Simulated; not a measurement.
Reactions of CH6FNSSi (`CN[SiH](F)S`).

Isolated molecules relaxed with PBE0-D4/def2-TZVP; ΔE leaves out vibrations. CCSD(T)/CBS is the MP2 limit (def2-TZVPP, def2-QZVPP) plus CCSD(T) − MP2 in def2-TZVPP, frozen cores. This one scheme is used for every species. def2 core potentials past Kr. For Br, Ge, I, Mg outer-core shells are correlated without core-valence functions, which leaves a few kJ/mol of doubt a bond. Scalar relativity is left out up to krypton. One conformer a species, not always the lowest.

```tsv
reaction	CCSD/CBS(def2) (kJ/mol)	CCSD(T)/CBS(def2) (kJ/mol)
`CN[SiH](F)S` + `CO[SiH2]CF` → `CN[SiH](F)OC` + `FC[SiH2]S`	-21	-20
`CN[SiH](F)S` → `CS[SiH](N)F`	-31	-32
`CN[SiH](F)S` + `[OH][GeH3]` → `F[SiH](S)[O][GeH3]` + CH₃NH₂	-62	-60
`CN[SiH](F)S` + CH₃OH → `CO[SiH](F)S` + CH₃NH₂	-41	-40
`CN[SiH](F)S` + H₂ → `CN[SiH2]F` + H₂S	37	43
`CN[SiH](F)S` + CH₄ → `CN[SiH](C)F` + H₂S	60	61
`CN[SiH](F)S` + `NC[SiH2]N` → `CN[SiH2]CN` + `N[SiH](F)S`	-2	-2
`CN[SiH](F)S` + `[CH3][MgH]` → `CN[SiH2]S` + `[CH3][Mg][F]`	-36	-36
`CN[SiH](F)S` + `C=CCBr` → `CN[SiH](F)Br` + `C=CCS`	-41	-39
`CN[SiH](F)S` + HI → `F[SiH](S)I` + CH₃NH₂	-14	-15
```

Largest T1 diagnostic: 0.012, for `F[SiH](S)[O][GeH3]`.

Wall times of runs on species here: PBE0-D4/def2-TZVP vibrational analysis (21 runs), 0.15 s to 3.5 min each. They ran on 2 to 4 threads of various AMD EPYC, Arm Neoverse and Intel Xeon processors (where recorded), plus one NVIDIA H100 GPU for one of the runs. Some shared hosts and GPUs; development build.
